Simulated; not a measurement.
The numbers below are computed, except where a source is named.
Isoelectronic series with 44 electrons, each ion in its NIST ground configuration. Level of theory: scalar-relativistic Kohn-Sham, BLYP, spin-unpolarised, spherical densities, finite nucleus; Fermi nuclear charge, rms radius of each element as measured or else 0.836 A^(1/3) + 0.57 fm (a radial shooting solver on a logarithmic mesh with Libxc functionals). Total energies (hartree) and mean radii <r> (bohr):

ion    configuration  E (hartree)      4d      4p      4s      3d
Ru      [Kr] 4d7 5s1  -4531.23147   1.709   1.128   1.018  0.3842
Ag3+        [Kr] 4d8  -5314.08293   1.252  0.9861  0.9050  0.3458
Sn6+        [Kr] 4d8  -6167.88038   1.009  0.8660  0.8078  0.3143
I9+         [Kr] 4d8  -7093.32452  0.8576  0.7712  0.7274  0.2881
Ba12+       [Kr] 4d8   -8091.4638  0.7509  0.6950  0.6607  0.2658
Pr15+       [Kr] 4d8   -9163.5623  0.6700  0.6326  0.6047  0.2467
Sm18+       [Kr] 4d8  -10311.0253  0.6060  0.5805  0.5569  0.2302
Tb21+       [Kr] 4d8  -11535.5485  0.5538  0.5363  0.5157  0.2156
Er24+       [Kr] 4d8  -12838.8115  0.5103  0.4983  0.4798  0.2028
Lu27+       [Kr] 4d8  -14222.8984  0.4733  0.4652  0.4482  0.1914
W30+        [Kr] 4d8  -15690.0991  0.4415  0.4361  0.4201  0.1811
Ir33+       [Kr] 4d8  -17242.7968  0.4137  0.4103  0.3949  0.1719
Hg36+       [Kr] 4d8  -18883.7365  0.3893  0.3873  0.3722  0.1635
Bi39+       [Kr] 4d8  -20616.0116  0.3675  0.3665  0.3516  0.1559
Rn42+       [Kr] 4d8  -22442.7615  0.3481  0.3478  0.3328  0.1489
Ac45+       [Kr] 4d8  -24368.5612  0.3306  0.3308  0.3155  0.1425
U48+        [Kr] 4d8  -26396.5118  0.3148  0.3152  0.2996  0.1366
Am51+       [Kr] 4d8  -28532.7055  0.3004  0.3009  0.2848  0.1312
Cf54+       [Kr] 4d8  -30783.0629  0.2872  0.2877  0.2711  0.1261
Md57+       [Kr] 4d8  -33152.4815  0.2751  0.2755  0.2582  0.1214
Rf60+       [Kr] 4d8  -35648.6816  0.2639  0.2642  0.2461  0.1170

Cost: 21 timed runs behind this took 0.08 to 0.11 s of wall time each (median 0.09 s), on one thread (processor not recorded).
